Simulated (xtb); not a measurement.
CAuClO, triplet, from a rough starting geometry (GFN-xTB shapes and energies of metal compounds can be far from the true ones) (the multiplicity is a formal guess); GFN2-xTB (xtb).

xtb was given this input:
```
$ xtb mol.xyz --gfn 2 --uhf 2 --opt vtight --json

# file mol.xyz
4

Au    -0.03112189     0.47155729    -0.45141330
Cl    -0.24401432     2.08037358    -1.90041860
O      0.17923408    -1.73439294     1.51637471
C      0.16337075    -0.87636178     0.81752804
```

**Question.** Predict the main parts of the log of this xtb run.

**Answer.** 
```
   ID    Z sym.   atoms
    1   79 Au     1
    2   17 Cl     2
    3    8 O      3
    4    6 C      4

           -------------------------------------------------
          |                Calculation Setup                |
           -------------------------------------------------

           -------------------------------------------------
          |                 G F N 2 - x T B                 |
           -------------------------------------------------

          ...................................................
          :                      SETUP                      :
          :.................................................:
          :  # basis functions                  28          :
          :  # atomic orbitals                  26          :
          :  # shells                           10          :
          :  # electrons                        28          :
          :  max. iterations                   250          :
          :  Hamiltonian                  GFN2-xTB          :
          :  restarted?                      false          :
          :  GBSA solvation                  false          :
          :  PC potential                    false          :
          :  electronic temp.          300.0000000     K    :
          :  accuracy                    1.0000000          :
          :  -> integral cutoff          0.2500000E+02      :
          :  -> integral neglect         0.1000000E-07      :
          :  -> SCF convergence          0.1000000E-05 Eh   :
          :  -> wf. convergence          0.1000000E-03 e    :
          :  Broyden damping             0.4000000          :
          :  net charge                          0          :
          :  unpaired electrons                  2          :
          ...................................................

 iter      E             dE          RMSdq      gap      omega  full diag
   1    -14.5034527 -0.145035E+02  0.569E+00    0.02       0.0  T
   2    -14.4884227  0.150300E-01  0.494E+00    0.01       1.0  T
   3    -14.5309404 -0.425177E-01  0.330E+00    0.01       1.0  T
   4    -14.5306889  0.251445E-03  0.178E+00    0.01       1.0  T
   5    -14.5376734 -0.698449E-02  0.926E-01    0.01       1.0  T
   6    -14.5358946  0.177885E-02  0.131E+00    0.01       1.0  T
   7    -14.5387721 -0.287753E-02  0.639E-01    0.01       1.0  T
   8    -14.5397945 -0.102243E-02  0.195E-01    0.01       1.0  T
   9    -14.5396422  0.152326E-03  0.315E-01    0.01       1.0  T
  10    -14.5398318 -0.189580E-03  0.144E-01    0.01       1.0  T
  11    -14.5398800 -0.482389E-04  0.206E-02    0.01       2.4  T
  12    -14.5398766  0.349060E-05  0.425E-02    0.01       1.2  T
  13    -14.5398810 -0.440464E-05  0.205E-03    0.01      24.4  T
  14    -14.5398809  0.269090E-07  0.370E-03    0.01      13.5  T
  15    -14.5398809  0.166350E-07  0.448E-03    0.01      11.2  T
  16    -14.5398810 -0.487824E-07  0.282E-04    0.01     177.1  T
  17    -14.5398810  0.273399E-09  0.438E-04    0.01     114.2  T

   *** convergence criteria satisfied after 17 iterations ***

 transition dipole moment (au) for excitation:          14          15
     X       Y       Z
  -0.2102  -0.4583   0.1089  total (au/Debye):    0.516   1.311
 dE (eV)             :    6.002
 oscillator strength :  0.55341E-01

         :::::::::::::::::::::::::::::::::::::::::::::::::::::
         ::                     SUMMARY                     ::
         :::::::::::::::::::::::::::::::::::::::::::::::::::::
         :: total energy             -14.440939360486 Eh    ::
         :: gradient norm              0.302958064150 Eh/a0 ::
         :: HOMO-LUMO gap              0.011557415497 eV    ::
         ::.................................................::
         :: SCC energy               -14.539881776342 Eh    ::
         :: -> isotropic ES            0.033526287317 Eh    ::
         :: -> anisotropic ES          0.001567699509 Eh    ::
[...]
 * total energy  :   -14.4805908 Eh     change       -0.7688588E-04 Eh
 * total energy  :   -14.4806026 Eh     change       -0.1172707E-04 Eh
 * total energy  :   -14.4806270 Eh     change       -0.2443196E-04 Eh
 * total energy  :   -14.4806439 Eh     change       -0.1686858E-04 Eh
 * total energy  :   -14.4806571 Eh     change       -0.1324094E-04 Eh
 * total energy  :   -14.4806600 Eh     change       -0.2936197E-05 Eh
 * total energy  :   -14.4806608 Eh     change       -0.7251541E-06 Eh
 * total energy  :   -14.4806610 Eh     change       -0.2672976E-06 Eh
 * total energy  :   -14.4806612 Eh     change       -0.2196938E-06 Eh
 * total energy  :   -14.4806616 Eh     change       -0.3337247E-06 Eh
 * total energy  :   -14.4806617 Eh     change       -0.1383883E-06 Eh
 * total energy  :   -14.4806617 Eh     change       -0.2127245E-07 Eh
   *** GEOMETRY OPTIMIZATION CONVERGED AFTER 20 ITERATIONS ***
         :: total energy             -14.480661738789 Eh    ::
[...]
       ...           ...                  ...                  ...
         3        2.0000           -0.6346138             -17.2687
         4        2.0000           -0.5821010             -15.8398
         5        2.0000           -0.5788572             -15.7515
         6        2.0000           -0.5332856             -14.5114
         7        2.0000           -0.5055458             -13.7566
         8        2.0000           -0.4905669             -13.3490
         9        2.0000           -0.4894504             -13.3186
        10        2.0000           -0.4889327             -13.3045
        11        2.0000           -0.4782995             -13.0152
        12        2.0000           -0.4458516             -12.1322
        13        1.9998           -0.4420116             -12.0277
        14        1.0002           -0.4258803             -11.5888
        15        1.0000           -0.3141360              -8.5481 (HOMO)
        16        0.0000           -0.2902564              -7.8983 (LUMO)
        17                         -0.1747858              -4.7562
        18                         -0.0311621              -0.8480
        19                          0.0097178               0.2644
        20                          0.0100210               0.2727
        21                          0.0110965               0.3020
        22                          0.0113391               0.3086
        23                          0.0136085               0.3703
        24                          0.1391952               3.7877
        25                          0.5013431              13.6422
        26                          0.6404663              17.4280
      -------------------------------------------------------------
                  HL-Gap            0.0238797 Eh            0.6498 eV
             Fermi-level           -0.3680670 Eh          -10.0156 eV

     #   Z          covCN         q      C6AA      α(0)
     1  79 Au       1.829     0.348   266.655    31.281
     2  17 Cl       0.860    -0.233   106.477    15.786
     3   8 O        0.858    -0.179    17.725     5.645
     4   6 C        1.823     0.064    29.553     8.783

 Mol. C6AA /au·bohr⁶  :       1305.372330
 Mol. C8AA /au·bohr⁸  :      75699.657391
 Mol. α(0) /au        :         61.495033

Wiberg/Mayer (AO) data.
largest (>0.10) Wiberg bond orders for each atom

 ---------------------------------------------------------------------------
     #   Z sym  total        # sym  WBO       # sym  WBO       # sym  WBO
 ---------------------------------------------------------------------------
     1  79 Au   1.888 --     4 C    0.967     2 Cl   0.808     3 O    0.113
     2  17 Cl   0.935 --     1 Au   0.808
     3   8 O    2.381 --     4 C    2.240     1 Au   0.113
     4   6 C    3.305 --     3 O    2.240     1 Au   0.967
 ---------------------------------------------------------------------------

Topologies differ in total number of bonds
Writing topology from bond orders to xtbtopo.mol

molecular dipole:
                 x           y           z       tot (Debye)
 q only:       -0.114      -0.438      -0.170
   full:       -0.189      -0.291      -0.491       1.527
molecular quadrupole (traceless):
                xx          xy          yy          xz          yz          zz
 q only:        4.431       0.763      -4.488      -0.305       6.957       0.057
  q+dip:        4.021       0.687      -4.476      -0.146       6.452       0.455
   full:        4.691       0.569      -4.982      -0.389       6.677       0.291

optimized geometry written to: xtbopt.xyz

           -------------------------------------------------
          | TOTAL ENERGY              -14.480661738789 Eh   |
          | GRADIENT NORM               0.000033317002 Eh/α |
          | HOMO-LUMO GAP               0.649799400930 eV   |
           -------------------------------------------------

normal termination of xtb
```
